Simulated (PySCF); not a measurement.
Predicted microwave data (PBE0/pcSseg-1 in PySCF (dipole) on a GFN2-xTB geometry, gas phase) for one isomer of C4H11NSi3:

| Quantity | Value |
| --- | --- |
| Rotational constants | A = 1356, B = 1022, C = 819.9 MHz |
| Dipole components | \|μa\| = 1.04 D, \|μb\| = 4.27 D, \|μc\| = 0.93 D |
| Inertial defect | -250.91 u·Å² |
| κ | -0.25 |

Task: Which candidate fits, each taken in the one conformer that was computed?
A. `[CH3:1][SiH2:2][Si@@H:3]1[CH2:4][SiH2:5][C@@H:6]1[C:7]#[N:8]` with C1–Si2–Si3–C4 57°, Si2–Si3–C4–Si5 -110°, Si3–C4–Si5–C6 -7°, C4–Si5–C6–C7 126°, Si2–Si3–C6–Si5 110°
B. `[N:1]#[C:2][C@@H:3]1[SiH2:4][CH2:5][Si@@H:6]1[CH2:7][SiH3:8]` with C5–Si6–C7–Si8 -35°, C2–C3–Si4–C5 -129°, C3–Si4–C5–Si6 9°, Si4–C5–Si6–C7 106°, C2–C3–Si6–C5 129°
C. `[CH:1]#[C:2][CH2:3][C@@H:4]1[SiH2:5][SiH2:6][Si@H:7]1[NH2:8]` with C2–C3–C4–Si5 -179°, Si6–Si7–N8–H 175° and 38°
D. `[CH:1]#[C:2][C:3]1([SiH3:4])[SiH2:5][N:6]([CH3:7])[SiH2:8]1` with C2–C3–Si5–N6 122°, C3–Si5–N6–C7 179°, Si5–N6–Si8–C3 7°, C2–C3–Si8–N6 -122°

Result: B. It is N#C[C@@H]1[SiH2]C[Si@@H]1C[SiH3], an asymmetric top, point group C1. The candidates at the same level (rigid rotor, commonest isotopes):

| SMILES | A (MHz) | B (MHz) | C (MHz) | μa (D) | μb (D) | μc (D) | Δ (u·Å²) | point group | rotor |
| --- | --- | --- | --- | --- | --- | --- | --- | --- | --- |
| N#C[C@@H]1[SiH2]C[Si@@H]1C[SiH3] | 1356 | 1022 | 819.9 | 1.04 | 4.27 | 0.93 | -250.91 | C1 | asymmetric top |
| C#CC1([SiH3])[SiH2]N(C)[SiH2]1 | 1737 | 885.2 | 827.8 | 1.58 | 0.20 | 0.00 | -251.35 | Cs | asymmetric top |
| C[SiH2][Si@@H]1C[SiH2][C@@H]1C#N | 1457 | 976.8 | 751.7 | 1.22 | 3.98 | 0.13 | -192.05 | C1 | asymmetric top |
| C#CC[C@@H]1[SiH2][SiH2][Si@H]1N | 1665 | 877.1 | 626.8 | 0.29 | 0.34 | 1.14 | -73.45 | C1 | asymmetric top |

`C[SiH2][Si@@H]1C[SiH2][C@@H]1C#N` has C 8 % too low; `C#CC1([SiH3])[SiH2]N(C)[SiH2]1` has A 28 % too high; `C#CC[C@@H]1[SiH2][SiH2][Si@H]1N` has C 24 % too low. No structure here is proved a minimum.

Time and hardware: 4 timed runs behind this (PBE0/pcSseg-1 NMR shielding; inputs of 19 atoms) took 41 s to 2.9 min of wall time each, on one thread of various Arm Neoverse and Intel Xeon processors. The hosts were shared with other jobs.
